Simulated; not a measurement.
Born–Oppenheimer molecular dynamics of CH8BFSi2 (13 atoms, charge 0, multiplicity 1). It starts at the highest image of a converged band. Of that band: The profile has 2 maxima (images 3, 5) with wells between them (image 4): this band takes more than one step, which may be the mechanism or a detour left from its start path. A vibrational analysis at the climbing image gives one clearly imaginary mode, 271i cm⁻¹: a first-order saddle point.

Level of theory: RKS PBE-D4/def2-SVP.

| Item | Value |
| --- | --- |
| ensemble | NVE (velocity Verlet) |
| time step | 0.5 fs |
| steps asked | 200 |
| starting velocities drawn for | 100 K |
| seed | 11986 |

First frame:

```xyz
13
Properties=species:S:1:pos:R:3
C -2.278 0.788 0.985
Si -0.619 -0.019 0.666
F -0.589 -1.461 1.458
B 0.578 0.269 -0.820
Si 2.153 -0.920 -1.207
H -3.090 0.215 0.494
H -2.280 1.818 0.574
H -2.495 0.834 2.070
H 0.536 0.868 1.240
H 0.471 1.365 -1.343
H 1.789 -1.641 -2.487
H 2.402 -1.968 -0.155
H 3.443 -0.183 -1.461
```

How far do the bonds stretch over the last three quarters of this one trajectory? (Pairs bonded in most of those frames.)


```
   bond  mean (Å)  spread (Å)  shortest  longest
 C1–Si2     1.875       0.019      1.83     1.91
  C1–H6     1.110       0.008      1.10     1.13
  C1–H7     1.109       0.011      1.09     1.13
  C1–H8     1.113       0.010      1.09     1.13
 Si2–F3     1.643       0.008      1.63     1.66
 Si2–B4     1.903       0.027      1.87     1.96
 B4–Si5     2.020       0.023      1.98     2.06
  B4–H9     1.405       0.227      1.18     2.00
 B4–H10     1.222       0.011      1.19     1.24
Si5–H11     1.512       0.015      1.49     1.54
Si5–H12     1.510       0.006      1.50     1.52
Si5–H13     1.511       0.007      1.50     1.52
```

Mean temperature of the second half: 226 K. The conserved energy stayed within 0.034 meV per atom of its start (net change 0.004 meV per atom), so the integration is sound. The system heated up, since it started high on the potential surface and ran downhill. A run of 0.1 ps of so small a system gives no equilibrium averages. The orbitals stay closed-shell, which can raise the energy where a bond breaks towards radicals; this wasn't checked here.

Run time: 8 min on 2 threads of Arm Neoverse V1, on a shared host, peak memory 0.15 GiB.
